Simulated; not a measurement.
C$_{2}$H$_{7}$NTe (`CNC[TeH]`). Total charge 0; spin multiplicity 1. Te takes the def2 core potential. The structure was optimised at the PBE0-D4/def2-TZVP level. It is one conformer, not always the lowest.

```xyz
11

C     1.584    0.355   -0.265
N     0.493   -0.559    0.004
C    -0.798    0.048   -0.158
Te   -2.320   -1.459    0.111
H     2.535   -0.152   -0.088
H     1.560    1.272    0.345
H     1.558    0.653   -1.316
H     0.575   -0.961    0.929
H    -0.890    0.432   -1.175
H    -1.034    0.861    0.542
H    -3.264   -0.492    1.071
```

(1) What is the dipole moment at r2SCAN/def2-TZVPP? (Best estimate.)

(2) And with PBE, B3LYP, ωB97M-V? (Estimate.)

(3) Give the Mulliken charges with r2SCAN, B3LYP, ωB97M-V in def2-TZVPP. (An estimate is asked.)

## Answers

(1) The calculation gave: 1.90 D, with components (1.15, 1.40, 0.57) D in this frame, pointing from negative to positive charge.

(2) The program gave: PBE 1.80 D, B3LYP 1.81 D, ωB97M-V 1.81 D.

(3) The program gave:
```
atom  r2SCAN  B3LYP  ωB97M-V
  C1   -0.05  -0.18    -0.25
  N2   -0.27  -0.25    -0.24
  C3   -0.14  -0.23    -0.29
 Te4    0.02   0.07     0.05
  H5    0.05   0.10     0.11
  H6    0.04   0.07     0.10
  H7    0.05   0.09     0.11
  H8    0.13   0.13     0.11
  H9    0.10   0.13     0.16
 H10    0.09   0.11     0.15
 H11   -0.03  -0.05    -0.02
```

B3LYP here is the variant with VWN-RPA as its local correlation; programs differ in this.

Wall-clock times of runs on this molecule (11 atoms): PBE0-D4/def2-TZVPP single point, 2.8 s; B97M-V/def2-TZVPP single point, 9 s; wB97M-V/def2-TZVPP single point, 12 s; PBE0-D4/def2-TZVP relaxation, 39 s; PBE0-D4/def2-TZVP vibrational analysis, 2.3 min. They ran on 4 threads (processor not recorded). The program was a development build.
